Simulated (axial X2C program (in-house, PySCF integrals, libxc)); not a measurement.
Which molecule has these constants?

All values come from calculations with an in-house relativistic program for diatomic molecules, spin-free (one-electron X2C) or two-component (2c: spin–orbit coupling with atomic mean-field Coulomb and Gaunt terms, which also bring small scalar terms), in Dyall basis sets with cores contracted in-house; open shells are unrestricted.

A two-component PBE0 calculation in a Dyall 3-zeta basis gave Re = 1.516 Å, ωe = 1261.4 cm⁻¹, De = 7.77 eV, dipole magnitude 3.14 D, Ω = 0.

Which molecule is it?
A. SiO
B. FlO
C. GeO
D. CO
E. SnO

A. The others have GeO 1.616 Å and 1025.7 cm⁻¹ (Ω = 0); CO 1.124 Å and 2234.5 cm⁻¹ (Ω = 0); FlO 2.037 Å and 584.4 cm⁻¹ (Ω = 0); SnO 1.819 Å and 868.1 cm⁻¹ (Ω = 0).

Each entry is the lowest single determinant of a limited PBE0 search at one distance. De goes to single-determinant-based atoms at the same level (for ions the charge split of lowest energy) and is withheld (n/a) where an atom does not fit its ground term or J level. Main or longest-lived isotopes. Some light 2c atoms are not at their ground J level, so De misses part of their lowering (0.04 eV or less). The functionals have no current term, which raises determinants with orbital currents.

Run times: 5 timed runs behind this (inputs of 2 atoms) needed 1.6 to 11 s of wall time each (median 3.7 s), on one thread of Arm Neoverse V2 or Intel Xeon at 2.3 GHz. The hosts were shared with other jobs.
